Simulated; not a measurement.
Reactions of `[SiH3]O[SiH2]S`.

Gas-phase electronic energies from the program, PBE0-D4/def2-TZVP geometries. CCSD(T)/CBS adds triple-zeta CCSD(T) − MP2 to the extrapolated MP2 energy (def2 sets, frozen cores). This one scheme is used for every species. DFT in def2-TZVPP. One conformer a species, not always the lowest.

| reaction | r2SCAN-D4 (kcal/mol) | HF/CBS(def2) (kcal/mol) | ωB97M-V (kcal/mol) | CCSD/CBS(def2) (kcal/mol) | CCSD(T)/CBS(def2) (kcal/mol) |
| --- | --- | --- | --- | --- | --- |
| `[SiH3]O[SiH2]S` + `O[SiH3]` → `[SiH3]O[SiH2]O[SiH3]` + H₂S | -13.6 | -20.3 | -14.6 | -15.8 | -15.0 |
| `[SiH3]O[SiH2]S` → `O[SiH3]` + `[SiH]S` | 69.0 | 69.3 | 65.6 | 67.5 | 67.2 |
| `[SiH3]O[SiH2]S` + `N[SiH3]` → `[SiH3]N[SiH2]O[SiH3]` + H₂S | -1.5 | -3.8 | -2.6 | -3.0 | -2.8 |
| `[SiH3]O[SiH2]S` + `C=C=O` → `O=C=C[SiH3]` + `O[SiH2]S` | 16.2 | 21.6 | 17.1 | 18.0 | 17.2 |

Largest T1 diagnostic: 0.016, for `[SiH]S`.

Wall-clock times of runs on species here: PBE0-D4/def2-TZVP vibrational analysis (9 runs), 2.9 s to 4.2 min each. They ran on 2 to 4 threads of various AMD EPYC, Arm Neoverse and Intel Xeon processors (where recorded). Some shared hosts; development build.
